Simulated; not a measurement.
Spin states of W(O)3, started from a rough parent molecule geometry. Each multiplicity (1, 3, 5) was relaxed separately from this start (or a copy with other small noise):

```xyz
4

W     -0.0053    -0.0064     0.0003
O      1.5408    -0.3303    -0.7104
O     -0.5138    -0.8404     1.4612
O     -1.0216     1.1770    -0.7512
```

Charge 0. Energies are electronic, without zero-point terms. Only these multiplicities were tried. The multiplicity alone is fixed; the spatial state is the one that the search reached.

Question: Give the order of the spin states from PBE0/def2-TZVP with def2 ECPs (unrestricted).

Answer: Singlet < triplet < quintet. The singlet lies lowest; the triplet follows 35.4 kcal/mol above it.

```csv
state,ΔE (kcal/mol),<S²>,point group,bonding,Hessian
singlet,0.0,0.00,C3v,"same bonds, pyramidal, angles summing to 322°",minimum
triplet,35.4,2.01,Cs,"same bonds, pyramidal, angles summing to 346°",minimum
quintet,109.8,6.02,C2v,"same bonds, trigonal planar",minimum
```

- singlet: distances W1–O2 1.716 Å, W1–O3 1.716 Å, W1–O4 1.716 Å; angles at W1 107, 107, 107°.
- triplet: distances W1–O2 1.896 Å, W1–O3 1.706 Å, W1–O4 1.706 Å; angles at W1 113, 117, 117°.
- quintet: distances W1–O2 1.940 Å, W1–O3 1.940 Å, W1–O4 1.687 Å; angles at W1 112, 124, 124°.

Spin–orbit coupling is left out, which matters for heavy atoms.
